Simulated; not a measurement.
Exchange energies: the exact (Fock) value of the Kohn-Sham orbitals and density-functional approximations, as 100 (|E| - |E exact|)/|E exact|, negative where the magnitude is too small. Species: Sn4+ [Kr] 4d10; Zr4+ [Kr]; He [He]; Lu3+ [Xe] 4f14. Method: non-relativistic Kohn-Sham, exchange-only B88, spin-polarised, spherical densities, point nucleus; computed with a radial shooting solver on a logarithmic mesh with Libxc functionals. Every spin shell is full or empty, so the densities are truly spherical. Functionals are evaluated on that one density, not self-consistently.

| functional | Sn4+ | Zr4+ | He | Lu3+ |
|---|---|---|---|---|
| exact (hartree) | -157.760 | -109.423 | -1.01216 | -281.936 |
| LDA | -4.92 | -5.39 | -13.60 | -3.82 |
| PBEsol | -2.32 | -2.49 | -5.29 | -1.68 |
| RPBE | -0.27 | -0.22 | +1.01 | 0.00 |
| PW91 | -0.06 | -0.03 | -0.43 | +0.26 |
| OPTX | +1.22 | +0.95 | +0.41 | +1.97 |
| G96 | +0.31 | +0.31 | +0.65 | +0.67 |
| EV93 | -0.31 | -0.14 | +5.45 | -0.25 |
| SCAN | +0.14 | +0.22 | +0.72 | +0.24 |
| MS2 | -0.62 | -0.49 | +0.95 | -0.46 |
| Tao-Mo | -0.84 | -0.74 | +0.96 | -0.63 |

Time and hardware: 4 timed runs behind this took 0.04 to 0.2 s of wall time each, on one thread (processor not recorded).
